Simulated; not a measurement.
A geometry optimisation was started from the structure below. HfF4 (intended: SMILES [F][Hf]([F])([F])[F]), all coordinates scaled by 1.25.

```xyz
5

Hf     0.0004     0.0005     0.0007
F      1.4929     1.0705    -1.3449
F      1.1091    -1.4334     1.3764
F     -1.4729    -1.1682    -1.2815
F     -1.1295     1.5306     1.2492
```
Charge 0, spin multiplicity 1.

Task: What does the optimisation end at, by PBE/def2-TZVP with def2 ECPs, restricted as run?

Result: After 5 energy evaluations the energy has fallen by 104.7 kcal/mol and the intended bonds are there. The end point (Td): minimum.

Final geometry:
Bonds (Å): Hf1–F2 1.912, Hf1–F3 1.912, Hf1–F4 1.912, Hf1–F5 1.912; angles (°): F2–Hf1–F3 109.5, F2–Hf1–F4 109.5, F2–Hf1–F5 109.5, F3–Hf1–F4 109.5, F3–Hf1–F5 109.5, F4–Hf1–F5 109.5.

Spin–orbit coupling is left out, which matters for heavy atoms. Bonds are judged by distance (1.2 times the sum of covalent radii, 1.32 for bridging hydrogen, 1.5 where pieces are held stiffly; atoms across a flat four-ring of two O, N, S or halogen bridges, and doubly bridged s-block atoms, are not joined).
